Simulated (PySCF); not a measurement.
CLi6, SMILES [Li][C]([Li])([Li])([Li])(->[Li])->[Li]. Coordinates come from a B3LYP-D3(BJ)/def2-TZVP optimisation.

All values below come from B3LYP-D3(BJ)/def2-TZVP (PySCF 2.14.0).

Harmonic wavenumbers (cm⁻¹): 202, 202, 202, 276, 276, 276, 287, 287, 287, 464, 464, 502, 644, 644, 644. Rotational constants (GHz): 4.626, 4.626, 4.626; symmetry number 24.

Q: Work out the zero-point energy and the ideal-gas rigid-rotor harmonic-oscillator thermochemistry at 298.15 K and 1 atm.

A: ZPE = ½ Σ hcν = ½ × 5659 cm⁻¹ = 8.09 kcal/mol. H − E(el) = 13.89 kcal/mol. Entropy in cal/(mol K): translation 37.86, rotation 19.27, vibration 18.79, total 75.92. G − E(el) = -8.74 kcal/mol. Cp = 30.43 cal/(mol K).
